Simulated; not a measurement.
Program: an electronic-structure code.

Input:

```yaml
crystal:
  periodic: [false, false, false]
  atoms:
    - { symbol: C, position_ang: [-1.365385, -0.809211, -1.093918] }
    - { symbol: C, position_ang: [0.035096, -0.142177, -1.153093] }
    - { symbol: B, position_ang: [0.697873, -0.028181, 0.284384] }
    - { symbol: "N", position_ang: [1.659105, -0.940024, 0.673635] }
    - { symbol: C, position_ang: [0.255278, 1.101784, 1.330115] }
    - { symbol: O, position_ang: [-0.438626, 2.259614, 0.773455] }
    - { symbol: H, position_ang: [-1.809025, -0.868037, -2.090549] }
    - { symbol: H, position_ang: [-1.300643, -1.824025, -0.694717] }
    - { symbol: H, position_ang: [-2.048687, -0.243133, -0.456316] }
    - { symbol: H, position_ang: [-0.075927, 0.851208, -1.596751] }
    - { symbol: H, position_ang: [0.663784, -0.724087, -1.832073] }
    - { symbol: H, position_ang: [2.126884, -0.926889, 1.589391] }
    - { symbol: H, position_ang: [1.989955, -1.709537, 0.076526] }
    - { symbol: H, position_ang: [1.141785, 1.511507, 1.839985] }
    - { symbol: H, position_ang: [-0.354445, 0.63532, 2.130465] }
    - { symbol: H, position_ang: [-1.199723, 1.833368, 0.26376] }
basis:
  gaussian: { orbitals: STO-3G }
hamiltonian:
  xc: { name: BHLYP }
md:
  timestep: 0.5
  n_steps: 25
  ensemble: nve
  temperature: 200.0
  initial_velocities: maxwell_boltzmann
  seed: 177268
  friction: 0.02
  temperature_schedule: [{ n_steps: 10, end_temperature: 100.0 }]
scf:
  lower_state_search: "off"
```

Run as:

```bash
$ dft run input.yaml --threads 1 --pin off --max-ram 2048MiB --backend cpu --events-out ev --progress --plain --runs-dir out
```

Task: What happens when this is run?

Result: The program refused the input.

```
Error: invalid value for `md.friction`: only applies to ensemble: nvt_langevin or npt_langevin — drop it or switch ensemble
```

The BHLYP/STO-3G dynamics run behind this (16 atoms in its input) lasted 0.05 s of wall time on one thread of AMD EPYC 7R43 (Zen 3). The host was shared, so the time is rough. The program was a development build.
